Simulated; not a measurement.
Coulomb parameter of the 5f shell of the mendelevium ion Md2+ in the model configuration [Rn] 5f11.5 7s1.5, as a second difference U = [E(n + 0.5) + E(n - 0.5) - 2 E(n)] / (0.5)^2 with all orbitals relaxed. "Bare": the charge of the atom changes with n. "Screened": the 7s shell takes up the change at fixed total charge, which measures U(5f,5f) + U(7s,7s) - 2 U(5f,7s). Method: scalar-relativistic Kohn-Sham, PBE, spin-unpolarised, spherical densities, finite nucleus; Fermi nuclear charge, rms radius 5.89 fm (estimated from 0.836 A^(1/3) + 0.57 fm); computed with a radial shooting solver on a logarithmic mesh with Libxc functionals.

| case | configuration | E - E(n) (eV) |
|---|---|---|
| start | [Rn] 5f11.5 7s1.5 | 0.000 |
| bare +0.5 | [Rn] 5f12 7s1.5 | -13.163 |
| bare -0.5 | [Rn] 5f11 7s1.5 | 17.077 |
| screened +0.5 | [Rn] 5f12 7s1 | -5.126 |
| screened -0.5 | [Rn] 5f11 7s2 | 6.396 |

U(bare) = 15.656 eV, U(screened by 7s) = 5.080 eV, against the Slater integral F0(5f,5f) = 24.282 eV with frozen orbitals.

Timing: 5 timed runs behind this took 0.17 to 0.18 s of wall time each (median 0.17 s), on one thread (processor not recorded).
